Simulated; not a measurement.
# Ligand exchange: BH2(NH2) + GaH2(OH) → BH2(OH) + GaH2(NH2)

Species: BH2(NH2), singlet; GaH2(OH), singlet; BH2(OH), singlet; GaH2(NH2), singlet. The partners trade NH2 for OH: B–NH2 and Ga–OH bonds give way to B–OH and Ga–NH2.

Shapes, held fixed at every level: PBE0-D4/def2-TZVP. Programs: an electronic-structure code. The zero-point and thermal change to 298 K, harmonic and unscaled (PBE0-D4/def2-TZVP), is -1.2 kJ/mol.

```
               level                    kind  ΔH(298 K) (kJ/mol)  less CCSD(T)/def2-TZVPP core time (sum over the molecules)
         HF/def2-SVP            Hartree–Fock               +10.4                     -6.1                                  –
   PBE-D4/def2-TZVPP                     GGA               +20.9                     +4.4                              9.2 s
r2SCAN-D4/def2-TZVPP                meta-GGA               +19.7                     +3.2                               14 s
 B3LYP-D4/def2-TZVPP           global hybrid               +19.1                     +2.6                               11 s
 BHLYP-D4/def2-TZVPP           global hybrid               +17.0                     +0.5                              7.5 s
  wB97M-V/def2-TZVPP  range-separated hybrid               +18.1                     +1.6                               28 s
  wB97X-V/def2-TZVPP  range-separated hybrid               +17.9                     +1.4                               20 s
  CCSD(T)/def2-TZVPP   coupled cluster or CI               +16.5                      0.0                               47 s
```

The highest level, CCSD(T)/def2-TZVPP, gives ΔH(298 K) = +16.5 kJ/mol; the levels span +10.4 to +20.9. The column of differences is taken from that level and isn't an error. No measured value is set beside it here. Relativity is left out for Ga unless named. Correlated rows may include outer-core shells of Ga, which these sets cover unevenly. Core time is wall time times threads, on shared x86 and Arm servers, and rough.

Time and hardware: 36 timed runs behind this (inputs of 5 to 6 atoms) took 0.3 to 75 s of wall time each (median 1.6 s), on 2 to 4 threads of AMD EPYC 9R45 (where recorded). For example: CCSD(T)/def2-SVP single point (4 runs), 0.3 to 1.7 s each; B3LYP-D4/def2-TZVPP single point (4 runs), 0.6 to 2.7 s each; wB97X-V/def2-TZVPP single point (4 runs), 1 to 4.2 s each; PBE0-D4/def2-TZVP vibrational analysis (4 runs), 9 to 75 s each. The times give a sense of scale, and aren't a controlled comparison. Some hosts were shared, so the times are rough. The program was a development build.
